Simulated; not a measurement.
Mulliken charges of `COB(O)S` from r2SCAN/def2-TZVPP (PBE0-D4/def2-TZVP geometry).

```json
{"atom": "C1", "x (Å)": "-1.062", "y (Å)": "-1.100", "z (Å)": "-0.723", "charge (e)": "0.005"}
{"atom": "O2", "x (Å)": "-0.448", "y (Å)": "-0.768", "z (Å)": "0.501", "charge (e)": "-0.315"}
{"atom": "B3", "x (Å)": "0.407", "y (Å)": "0.271", "z (Å)": "0.630", "charge (e)": "0.352"}
{"atom": "O4", "x (Å)": "0.925", "y (Å)": "0.477", "z (Å)": "1.870", "charge (e)": "-0.300"}
{"atom": "S5", "x (Å)": "0.795", "y (Å)": "1.302", "z (Å)": "-0.847", "charge (e)": "-0.230"}
{"atom": "H6", "x (Å)": "-0.318", "y (Å)": "-1.350", "z (Å)": "-1.485", "charge (e)": "0.068"}
{"atom": "H7", "x (Å)": "-1.685", "y (Å)": "-0.279", "z (Å)": "-1.090", "charge (e)": "0.069"}
{"atom": "H8", "x (Å)": "-1.694", "y (Å)": "-1.971", "z (Å)": "-0.549", "charge (e)": "0.070"}
{"atom": "H9", "x (Å)": "1.528", "y (Å)": "1.218", "z (Å)": "1.934", "charge (e)": "0.200"}
{"atom": "H10", "x (Å)": "1.637", "y (Å)": "2.150", "z (Å)": "-0.238", "charge (e)": "0.081"}
```

Q: By hand: the dipole of these point charges (1 e Å = 4.8032 D).

A: Σ q r = (0.000, 0.058, -0.153) e Å, of length 0.164 e Å = 0.79 D.

Q: How does the dipole of the full density compare? (Best estimate.)

A: Computed: (0.123, 0.205, -0.133) e Å, 1.31 D; the point charges give 0.60 times that, at 44° from its direction.

Point charges leave out the atoms' own dipoles, such as those of lone pairs, and Mulliken's split depends on the basis, so the two needn't agree.

Wall-clock times of runs on this molecule (10 atoms): PBE0-D4/def2-TZVPP single point, 0.85 s; PBE0-D4/def2-TZVP relaxation, 9.5 s; PBE0-D4/def2-TZVP vibrational analysis, 45 s. They ran on 4 threads of AMD EPYC 9R45. The hosts were shared, so the times are rough. The program was a development build.
